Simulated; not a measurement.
C$_{2}$H$_{6}$BFOSi (`BC(=C)O[SiH2]F`) at its PBE0-D4/def2-TZVP geometry, where that method's forces vanish. Charge 0, multiplicity 1.

| atom | x (Å) | y (Å) | z (Å) |
| --- | --- | --- | --- |
| B1 | -0.744 | -0.503 | -1.251 |
| C2 | -0.191 | -0.728 | 0.164 |
| C3 | -0.352 | -1.916 | 0.767 |
| O4 | 0.473 | 0.256 | 0.845 |
| Si5 | 0.789 | 1.777 | 0.318 |
| F6 | 1.576 | 2.458 | 1.519 |
| H7 | -0.608 | 0.553 | -1.803 |
| H8 | -1.315 | -1.392 | -1.803 |
| H9 | 0.026 | -2.110 | 1.766 |
| H10 | -0.873 | -2.707 | 0.246 |
| H11 | 1.677 | 1.769 | -0.864 |
| H12 | -0.456 | 2.544 | 0.095 |

Problem. For each bond, give half the difference of the two atoms' forces along it (eV/Å; positive pushes the atoms apart) under PBE-D4, r2SCAN-D4, B3LYP-D4, ωB97M-V in def2-TZVPP. (Best estimate.)

Solution. The program gave:
```csv
bond,length (Å),PBE-D4,r2SCAN-D4,B3LYP-D4,ωB97M-V
B1–C2,1.536,-0.25,-0.12,-0.03,0.09
B1–H7,1.199,0.05,-0.06,-0.13,-0.12
B1–H8,1.192,0.07,-0.03,-0.11,-0.14
C2–C3,1.342,0.47,0.20,0.05,-0.21
C2–O4,1.369,0.13,0.25,0.27,0.34
C3–H9,1.085,-0.02,-0.10,-0.09,-0.01
C3–H10,1.081,-0.01,-0.08,-0.09,-0.04
O4–Si5,1.640,0.30,0.01,0.03,-0.01
Si5–F6,1.589,0.51,0.03,0.17,0.17
Si5–H11,1.479,-0.06,-0.05,-0.12,-0.16
Si5–H12,1.479,-0.06,-0.05,-0.12,-0.16
```

B3LYP here is the variant with VWN-RPA as its local correlation; programs differ in this.

Wall times of runs on this molecule (12 atoms): PBE-D4/def2-TZVPP single point, 2.5 s; PBE0-D4/def2-TZVPP single point, 2.9 s; r2SCAN-D4/def2-TZVPP single point, 4.3 s; B3LYP-D4/def2-TZVPP single point, 4.5 s; wB97M-V/def2-TZVPP single point, 11 s; PBE0-D4/def2-TZVP relaxation, 33 s. They ran on 4 threads of Arm Neoverse V2. The hosts were shared, so the times are rough. The program was a development build.
